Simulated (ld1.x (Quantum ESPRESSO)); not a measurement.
**Scattering properties, PAW potential for lanthanum (La)**

lanthanum (La), PAW, made with ld1.x (Quantum ESPRESSO) 7.5 (PBE, scalar-relativistic). Core [Kr] 4d10, reference 4f0 5s2 5p6 5d1.5 6s1.5 6p0. Waves: 5s (bound): rcut 2.00, rcutus 2.10 bohr; 6s (bound): rcut 2.00, rcutus 2.10 bohr; 5p (bound): rcut 3.00, rcutus 3.40 bohr; 6p (bound, empty): rcut 3.00, rcutus 3.40 bohr; 5d (bound): rcut 2.95, rcutus 3.80 bohr; 5d channel at 2.55 Ry: rcut 2.95, rcutus 3.80 bohr; 4f (bound, empty): rcut 1.25, rcutus 1.55 bohr; 4f channel at 0.1 Ry: rcut 1.25, rcutus 1.55 bohr. Local part: all-electron potential smoothed inside 1.55 bohr (lloc = -2). Core correction: a·sin(br)/r model core, default radius (ld1.x builds one for every PAW set, though the input has nlcc=.false.). Augmentation charge: BESSEL, radius 1.35 bohr.

The phase is arctan(r·u′/u) with u = r·R(r), unwrapped; energies in Ry, scanned from -5 to 5 Ry. A pole is an energy at which the radial function vanishes at the test radius. The pseudo phase is shifted by a multiple of π to meet the all-electron one at the reference energy, and phase errors are pseudo minus all-electron; the curves can meet again beyond the range given. Levels narrower than the energy grid can be missing from the lists of poles.

```
channel  radius (bohr)  reference energy (Ry)  poles, all-electron      poles, pseudo  unbroken range about the reference energy with phases within 0.05 rad  phase error 1 Ry above the reference energy (rad)
      s           4.11                  -0.25    -2.79, 0.68, 4.50  -2.79, 0.68, 3.82                                                              below 2.1                                             -0.001
      p           4.11                  -0.09          -1.57, 1.36        -1.57, 1.07                                                            -1.6 to 0.2                                             -0.059
      d           4.11                  -0.19           0.04, 2.67         0.04, 2.67                                                              below 1.0                                             -0.022
      f           4.11                  -0.26    -0.24, 1.73, 4.66  -0.24, 1.72, 4.67                                                        the whole range                                             -0.000
```

The ghost test of this file was not conclusive. Its overlap operator is not positive definite in a basis up to 400 Ry (lowest eigenvalue p -0.36), so the file is unfit for use: the generalised eigenproblem breaks down once the basis is large enough, and its test numbers describe a broken file.

Phases in the s channel:

```json
{"E (Ry)": "-5.00", "all-electron": "1.456", "pseudo": "1.456"}
{"E (Ry)": "-4.74", "all-electron": "1.452", "pseudo": "1.452"}
{"E (Ry)": "-4.48", "all-electron": "1.448", "pseudo": "1.448"}
{"E (Ry)": "-4.22", "all-electron": "1.444", "pseudo": "1.444"}
{"E (Ry)": "-3.96", "all-electron": "1.439", "pseudo": "1.439"}
{"E (Ry)": "-3.70", "all-electron": "1.433", "pseudo": "1.433"}
{"E (Ry)": "-3.44", "all-electron": "1.427", "pseudo": "1.427"}
{"E (Ry)": "-3.18", "all-electron": "1.419", "pseudo": "1.419"}
{"E (Ry)": "-2.92", "all-electron": "1.403", "pseudo": "1.403"}
{"E (Ry)": "-2.66", "all-electron": "-1.727", "pseudo": "-1.727"}
{"E (Ry)": "-2.40", "all-electron": "-1.744", "pseudo": "-1.744"}
{"E (Ry)": "-2.14", "all-electron": "-1.760", "pseudo": "-1.760"}
{"E (Ry)": "-1.88", "all-electron": "-1.778", "pseudo": "-1.778"}
{"E (Ry)": "-1.62", "all-electron": "-1.801", "pseudo": "-1.801"}
{"E (Ry)": "-1.36", "all-electron": "-1.834", "pseudo": "-1.834"}
{"E (Ry)": "-1.10", "all-electron": "-1.885", "pseudo": "-1.885"}
{"E (Ry)": "-0.84", "all-electron": "-1.976", "pseudo": "-1.976"}
{"E (Ry)": "-0.58", "all-electron": "-2.189", "pseudo": "-2.189"}
{"E (Ry)": "-0.32", "all-electron": "-2.961", "pseudo": "-2.961"}
{"E (Ry)": "-0.06", "all-electron": "-4.168", "pseudo": "-4.168"}
{"E (Ry)": "0.20", "all-electron": "-4.517", "pseudo": "-4.517"}
{"E (Ry)": "0.46", "all-electron": "-4.648", "pseudo": "-4.648"}
{"E (Ry)": "0.72", "all-electron": "-4.723", "pseudo": "-4.723"}
{"E (Ry)": "0.98", "all-electron": "-4.779", "pseudo": "-4.779"}
{"E (Ry)": "1.24", "all-electron": "-4.831", "pseudo": "-4.833"}
{"E (Ry)": "1.50", "all-electron": "-4.894", "pseudo": "-4.898"}
{"E (Ry)": "1.76", "all-electron": "-4.988", "pseudo": "-4.998"}
{"E (Ry)": "2.02", "all-electron": "-5.179", "pseudo": "-5.217"}
{"E (Ry)": "2.28", "all-electron": "-5.793", "pseudo": "-6.012"}
{"E (Ry)": "2.54", "all-electron": "-7.052", "pseudo": "-7.224"}
{"E (Ry)": "2.80", "all-electron": "-7.492", "pseudo": "-7.564"}
{"E (Ry)": "3.06", "all-electron": "-7.643", "pseudo": "-7.690"}
{"E (Ry)": "3.32", "all-electron": "-7.718", "pseudo": "-7.760"}
{"E (Ry)": "3.58", "all-electron": "-7.764", "pseudo": "-7.810"}
{"E (Ry)": "3.84", "all-electron": "-7.797", "pseudo": "-7.858"}
{"E (Ry)": "4.10", "all-electron": "-7.822", "pseudo": "-7.938"}
{"E (Ry)": "4.36", "all-electron": "-7.843", "pseudo": "-8.917"}
{"E (Ry)": "4.62", "all-electron": "-7.862", "pseudo": "-10.854"}
{"E (Ry)": "4.88", "all-electron": "-7.880", "pseudo": "-10.940"}
```

Run time: the calculation behind this needed 1.5 s on one thread (processor not recorded).
